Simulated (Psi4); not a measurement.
The aim was a calculation of C4H10Be (SMILES C[CH2][Be][CH2]C), singlet, at a GFN2-xTB geometry (such geometries of metal compounds can be far from the true shape) with M06/STO-3G run with Psi4.

Input for Psi4:
```
memory 2 GB

molecule mol {
0 1
Be   -0.09081034    0.01872497    0.20027093
C     1.32070666   -0.71148577    0.89772379
C     1.44251605   -2.21968855    0.60334143
H     1.37529665   -0.60868911    1.98748926
H     2.25915027   -0.25807647    0.55825464
H     1.49397659   -2.40834793   -0.46683900
H     0.58806175   -2.76629205    0.99669622
H     2.34312134   -2.63409640    1.05933065
C    -1.49422068    0.74726413   -0.51506015
C    -1.24962784    2.17991526   -1.02873242
H    -2.35133980    0.80994789    0.16505276
H    -1.89302523    0.18258197   -1.36569797
H    -0.47127846    2.19746894   -1.78859478
H    -0.47127846    2.19746894   -1.78859478
H    -0.94010612    2.83888312   -0.22030607
H    -2.15686075    2.59568972   -1.47010527
}

set {
  basis sto-3g
  reference rks
}

energy('m06')
print_variables()
```

The log (banner, timings and long lists left out):

```
Traceback (most recent call last):
  File "psi4", line 375, in <module>
  File "<string>", line 15, in <module>
  File "site-packages/psi4/driver/molutil.py", line 285, in geometry
  File "site-packages/qcelemental/molparse/from_string.py", line 277, in from_string
  File "site-packages/qcelemental/molparse/from_arrays.py", line 97, in from_input_arrays
  File "site-packages/qcelemental/molparse/from_arrays.py", line 352, in from_arrays
  File "site-packages/qcelemental/molparse/from_arrays.py", line 612, in validate_and_fill_geometry

qcelemental.exceptions.ValidationError: Following atoms are too close: [(12, np.int64(13), np.float64(0.0))]

Printing out the relevant lines from the Psithon --> Python processed input file:
    from psi4.driver.wrapper_database import database, db, DB_RGT, DB_RXN
    from psi4.driver.wrapper_autofrag import auto_fragments
    psi4_io = core.IOManager.shared_object()
    core.set_memory_bytes(2000000000)

--> mol = geometry("""
    0 1
    Be   -0.09081034    0.01872497    0.20027093
    C     1.32070666   -0.71148577    0.89772379
    C     1.44251605   -2.21968855    0.60334143
    H     1.37529665   -0.60868911    1.98748926

!-----------------------------------------------------------------------!
!                                                                       !
!  Following atoms are too close: [(12, np.int64(13), np.float64(0.0))] !
!                                                                       !
!-----------------------------------------------------------------------!
```

Question: Why isn't this the intended calculation, and what should change?

Answer: The line of atom 13 was pasted twice. The program stops before any SCF cycle: `qcelemental.exceptions.ValidationError: Following atoms are too close: [(12, np.int64(13), np.float64(0.0))]`. Mend: delete the second copy.
```diff
 0 1
-Be   -0.09081034    0.01872497    0.20027093
-C     1.32070666   -0.71148577    0.89772379
-C     1.44251605   -2.21968855    0.60334143
-H     1.37529665   -0.60868911    1.98748926
-H     2.25915027   -0.25807647    0.55825464
-H     1.49397659   -2.40834793   -0.46683900
-H     0.58806175   -2.76629205    0.99669622
-H     2.34312134   -2.63409640    1.05933065
-C    -1.49422068    0.74726413   -0.51506015
-C    -1.24962784    2.17991526   -1.02873242
-H    -2.35133980    0.80994789    0.16505276
-H    -1.89302523    0.18258197   -1.36569797
-H    -0.47127846    2.19746894   -1.78859478
-H    -0.47127846    2.19746894   -1.78859478
-H    -0.94010612    2.83888312   -0.22030607
-H    -2.15686075    2.59568972   -1.47010527
+Be   -0.090810    0.018725    0.200271
+C     1.320707   -0.711486    0.897724
+C     1.442516   -2.219689    0.603341
+H     1.375297   -0.608689    1.987489
+H     2.259150   -0.258076    0.558255
+H     1.493977   -2.408348   -0.466839
+H     0.588062   -2.766292    0.996696
+H     2.343121   -2.634096    1.059331
+C    -1.494221    0.747264   -0.515060
+C    -1.249628    2.179915   -1.028732
+H    -2.351340    0.809948    0.165053
+H    -1.893025    0.182582   -1.365698
+H    -0.471278    2.197469   -1.788595
+H    -0.940106    2.838883   -0.220306
+H    -2.156861    2.595690   -1.470105
 }
```
The mended run converges to -170.91798 Eh.
